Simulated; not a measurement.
Species: Cn. Configuration: [Rn] 5f14 6d10 7s2 (a chosen configuration; the ground configuration is not known).

Method: Dirac Kohn-Sham, LDA (Slater exchange, Perdew-Wang correlation), spin-unpolarised, spherical densities, finite nucleus; Fermi nuclear charge, rms radius 6.07 fm (estimated from 0.836 A^(1/3) + 0.57 fm); computed with a radial shooting solver on a logarithmic mesh with Libxc functionals.

Energy parts (eV):
total: -1288001.70
kinetic: 1836978.75
electron-nucleus: -3566466.68
Hartree: 459997.11
exchange-correlation: -18510.88

Orbitals (lengths in bohr, moments of r in powers of bohr; r(max) is where P^2 peaks):
| orbital | occ. | eigenvalue (eV) | r(max) | small-component weight |
|---|---|---|---|---|
| 1s1/2 | 2 | -191199.3 | 0.005287 | 2.06e-01 |
| 2s1/2 | 2 | -38836.58 | 0.03466 | 5.08e-02 |
| 2p1/2 | 2 | -37886.99 | 0.02256 | 5.15e-02 |
| 2p3/2 | 4 | -27058.44 | 0.03459 | 3.88e-02 |
| 3s1/2 | 2 | -10394.61 | 0.09985 | 1.78e-02 |
| 3p1/2 | 2 | -9917.510 | 0.09067 | 1.80e-02 |
| 3p3/2 | 4 | -7301.316 | 0.1140 | 1.42e-02 |
| 3d3/2 | 4 | -6538.135 | 0.08609 | 1.41e-02 |
| 3d5/2 | 6 | -6090.573 | 0.09179 | 1.33e-02 |
| 4s1/2 | 2 | -2959.964 | 0.2212 | 6.95e-03 |
| 4p1/2 | 2 | -2724.369 | 0.2152 | 6.89e-03 |
| 4p3/2 | 4 | -1979.462 | 0.2579 | 5.43e-03 |
| 4d3/2 | 4 | -1608.901 | 0.2439 | 5.20e-03 |
| 4d5/2 | 6 | -1488.524 | 0.2548 | 4.90e-03 |
| 4f5/2 | 6 | -1001.788 | 0.2081 | 4.55e-03 |
| 4f7/2 | 8 | -966.3861 | 0.2127 | 4.43e-03 |
| 5s1/2 | 2 | -762.7036 | 0.4405 | 2.64e-03 |
| 5p1/2 | 2 | -656.8995 | 0.4440 | 2.54e-03 |
| 5p3/2 | 4 | -442.9447 | 0.5245 | 1.94e-03 |
| 5d3/2 | 4 | -287.9585 | 0.5421 | 1.70e-03 |
| 5d5/2 | 6 | -257.6938 | 0.5648 | 1.58e-03 |
| 6s1/2 | 2 | -134.8966 | 0.8748 | 7.78e-04 |
| 6p1/2 | 2 | -96.8342 | 0.9178 | 6.83e-04 |
| 5f5/2 | 6 | -75.2672 | 0.6084 | 1.14e-03 |
| 5f7/2 | 8 | -68.9374 | 0.6210 | 1.10e-03 |
| 6p3/2 | 4 | -52.7633 | 1.114 | 4.52e-04 |
| 6d3/2 | 4 | -10.4181 | 1.346 | 2.47e-04 |
| 7s1/2 | 2 | -9.5926 | 2.077 | 1.06e-04 |
| 6d5/2 | 6 | -7.2144 | 1.435 | 2.06e-04 |

The highest occupied level is 6d5/2 at -7.214 eV. Summed over all electrons, <r^2> = 78.54 bohr^2, which gives a Langevin (diamagnetic) susceptibility term of -62.2 x 10^-6 cm^3/mol. The density falls to 0.001 e/bohr^3 at r = 4.31 bohr.

Timing: the calculation behind this needed 0.22 s of wall time on one thread (processor not recorded).
